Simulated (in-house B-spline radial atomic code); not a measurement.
Checks on a self-consistent run for Rn⁺, [Xe] 4f14 5d10 6s1 6p6. Method: Dirac-Hartree-Fock, average of configuration, Fermi nucleus of rms radius 5.6915 fm. Calculated with a radial B-spline atomic code at the basis-set limit.

```csv
orbital,q,ε (Eh),<1/r>,<r²>,small-component weight
1s1/2,2,-3641.53279,109.17,0.000315311,0.10894
2s1/2,2,-669.22028,27.2404,0.00469417,0.025369
2p1/2,2,-642.75470,27.1497,0.00328667,0.025439
2p3/2,4,-541.52788,21.0718,0.00445757,0.022064
3s1/2,2,-167.25239,9.9796,0.030305,0.0086291
3p1/2,2,-155.31920,9.87607,0.0274783,0.008564
3p3/2,4,-132.15564,8.2859,0.0336745,0.0075917
3d3/2,4,-112.99179,8.16762,0.0255891,0.0074469
3d5/2,6,-108.18384,7.82528,0.027259,0.0071906
4s1/2,2,-41.73399,4.24095,0.143327,0.0030107
4p1/2,2,-36.44364,4.13026,0.144585,0.0029136
4p3/2,4,-30.54473,3.60326,0.172847,0.0025686
4d3/2,4,-21.97239,3.4084,0.176566,0.0023553
4d5/2,6,-20.86303,3.28931,0.186143,0.0022613
4f5/2,6,-9.61796,2.97599,0.192222,0.001897
4f7/2,8,-9.35227,2.93105,0.197497,0.0018585
5s1/2,2,-8.82361,1.78714,0.67417,0.00084085
5p1/2,2,-6.82996,1.67798,0.750217,0.00076188
5p3/2,4,-5.59532,1.49126,0.900246,0.00065295
5d3/2,4,-2.60384,1.24845,1.26265,0.00047692
5d5/2,6,-2.42946,1.20426,1.34289,0.00044966
6s1/2,1,-1.47342,0.695984,3.91547,0.00016438
6p1/2,2,-0.86296,0.59649,5.24451,0.00012146
6p3/2,4,-0.69501,0.519939,6.67788,9.2975e-05
```

Electron-electron repulsion V_ee = 8544.0906 hartree.

(1) What total energy follows from the eigenvalues?

(2) Does the Dirac virial theorem hold?

(3) What diamagnetic shielding (Lamb formula) and susceptibility (Langevin formula) do the radii give?

## Answers

(1) The eigenvalues count the repulsion twice, so E = Σqε - V_ee = -15056.751 - 8544.091 = -23600.841 hartree; the run printed -23600.841.

(2) For a point nucleus E = -2c²Σq·w, with w the small-component weight. Here Σq·w = 0.62801 and c = 137.0360, so the ratio E/(-2c²Σq·w) is 1.000607; the finite nucleus accounts for the departure from 1.

(3) σ = (α²/3)Σq<1/r> = 698.797/(3·137.036²) = 12404 ppm, and χ = -0.79199×10⁻⁶·Σq<r²> = -53.1×10⁻⁶ cm³/mol with Σq<r²> = 67.048 bohr². Both are non-relativistic formulas without the paramagnetism of open shells; for so heavy an element the full relativistic shielding is larger by tens of per cent and can be twice as large.

Timing: the run behind this took 2.6 s on one thread (processor not recorded).
